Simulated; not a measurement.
Species: Am+. Configuration: [Rn] 5f8 (not the ground configuration).

All-electron calculation, scalar-relativistic Kohn-Sham, PBE, spin-polarised, spherical densities, point nucleus; open shells are filled with parallel spins first (spin-orbit coupling, left out, can overturn this in heavy ions). Program: a radial shooting solver on a logarithmic mesh with Libxc functionals.

Energy parts (hartree):
part                       energy
total                 -30390.2910
kinetic                36321.4500
electron-nucleus      -77465.6833
Hartree                11254.7676
exchange-correlation    -500.8253

Orbitals (lengths in bohr, moments of r in powers of bohr; <r^-3> diverges for s and p1/2; r(90%) holds 90 % of the orbital's charge):
| orbital | occ. | eigenvalue (hartree) | r(90%) | <r^2> | <r^-3> | <1/r> |
|---|---|---|---|---|---|---|
| 1s up | 1 | -4618.014 | 0.0241 | 0.0002380 | - | 130.7 |
| 1s down | 1 | -4618.015 | 0.0241 | 0.0002380 | - | 130.7 |
| 2s up | 1 | -874.1560 | 0.0853 | 0.003543 | - | 30.79 |
| 2s down | 1 | -874.1555 | 0.0853 | 0.003543 | - | 30.79 |
| 2p up | 3 | -716.9431 | 0.0840 | 0.003231 | 54570 | 25.17 |
| 2p down | 3 | -716.9427 | 0.0840 | 0.003231 | 54570 | 25.17 |
| 3s up | 1 | -222.9776 | 0.207 | 0.02271 | - | 11.31 |
| 3s down | 1 | -222.9565 | 0.207 | 0.02271 | - | 11.31 |
| 3p up | 3 | -179.7121 | 0.218 | 0.02471 | 13410 | 9.738 |
| 3p down | 3 | -179.6898 | 0.218 | 0.02471 | 13410 | 9.738 |
| 3d up | 5 | -144.2292 | 0.206 | 0.02063 | 1444 | 8.999 |
| 3d down | 5 | -144.2118 | 0.206 | 0.02063 | 1444 | 9.000 |
| 4s up | 1 | -57.87515 | 0.434 | 0.1041 | - | 4.942 |
| 4s down | 1 | -57.86150 | 0.434 | 0.1041 | - | 4.941 |
| 4p up | 3 | -43.77246 | 0.474 | 0.1227 | 3586 | 4.305 |
| 4p down | 3 | -43.76128 | 0.474 | 0.1227 | 3585 | 4.304 |
| 4d up | 5 | -30.28783 | 0.503 | 0.1334 | 354.3 | 3.888 |
| 4d down | 5 | -30.27547 | 0.503 | 0.1333 | 354.2 | 3.888 |
| 4f up | 7 | -16.23047 | 0.515 | 0.1301 | 80.30 | 3.548 |
| 4f down | 7 | -16.21038 | 0.515 | 0.1300 | 80.29 | 3.548 |
| 5s up | 1 | -13.03921 | 0.883 | 0.4386 | - | 2.249 |
| 5s down | 1 | -12.97176 | 0.881 | 0.4367 | - | 2.255 |
| 5p up | 3 | -8.62720 | 1.01 | 0.5623 | 874.8 | 1.926 |
| 5p down | 3 | -8.53756 | 1.00 | 0.5592 | 882.5 | 1.934 |
| 5d up | 5 | -4.17386 | 1.20 | 0.7770 | 71.00 | 1.604 |
| 5d down | 5 | -4.06288 | 1.20 | 0.7725 | 71.83 | 1.611 |
| 5f up | 7 | -0.21776 | 2.39 | 2.645 | 6.747 | 0.9793 |
| 5f down | 1 | -0.11114 | 2.98 | 4.091 | 6.087 | 0.9140 |
| 6s up | 1 | -1.99840 | 1.99 | 2.172 | - | 0.9479 |
| 6s down | 1 | -1.88377 | 2.01 | 2.211 | - | 0.9387 |
| 6p up | 3 | -0.98583 | 2.57 | 3.516 | 128.7 | 0.7314 |
| 6p down | 3 | -0.89883 | 2.63 | 3.667 | 121.4 | 0.7156 |

The highest occupied level is 5f down at -3.024 eV. Spin moment in Bohr magnetons: 6.

Timing: the run behind this needed 0.56 s (wall time) on one thread (processor not recorded).
